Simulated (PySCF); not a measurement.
Level of theory: B3LYP-D3(BJ)/def2-TZVP (PySCF). Gas-phase values, no solvent. One relaxed conformer stands for a flexible species; it need not be the lowest. B3LYP has the VWN-RPA correlation part, as in Gaussian. 

Reference species (SMILES): `C(C=C)C=C` (C–C–C–C torsion 117°, C–C–C–C torsion 117°) (neutral, multiplicity 1).

The HOMO comes out as -7.15 eV and the HOMO–LUMO gap comes out as 6.77 eV.

Changed species: `C=C=C(C)C`.

Task: Predict the effect on the HOMO and HOMO–LUMO gap.

Result: the HOMO increases by 0.46 eV, to -6.69 eV; the HOMO–LUMO gap increases by 0.25 eV, to 7.02 eV.
